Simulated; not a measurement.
Mc I, 115 electrons, occupied as [Rn] 5f14 6d10 7s2 7p3 (a chosen configuration; the ground configuration is not known). Method: Dirac Kohn-Sham, PBE, spin-unpolarised, spherical densities, finite nucleus; open shells fill j = l - 1/2 first; Fermi nuclear charge, rms radius 6.1 fm (estimated from 0.836 A^(1/3) + 0.57 fm); computed with a radial shooting solver on a logarithmic mesh with Libxc functionals.

Unscreened Slater integrals over Kohn-Sham orbitals (hartree). Large and small components are both included.

F0(7p3/2,7p3/2): 0.23629
F2(7p3/2,7p3/2): 0.12301
F0(7p3/2,7p1/2): 0.27618
G2(7p3/2,7p1/2): 0.11296
F0(7p3/2,7s1/2): 0.28943
G1(7p3/2,7s1/2): 0.10562
F0(7p3/2,6d5/2): 0.30074
F2(7p3/2,6d5/2): 0.086840
G1(7p3/2,6d5/2): 0.033990
G3(7p3/2,6d5/2): 0.027275
F0(7p1/2,7p1/2): 0.35345
F0(7p1/2,7s1/2): 0.38618
G1(7p1/2,7s1/2): 0.25449
F0(7p1/2,6d5/2): 0.42016
G3(7p1/2,6d5/2): 0.094406
F0(7s1/2,7s1/2): 0.43172
F0(7s1/2,6d5/2): 0.48565
G2(7s1/2,6d5/2): 0.17266
F0(6d5/2,6d5/2): 0.59009
F2(6d5/2,6d5/2): 0.31464
F4(6d5/2,6d5/2): 0.21185

Cost: the calculation behind this took 0.2 s of wall time on one thread (processor not recorded).
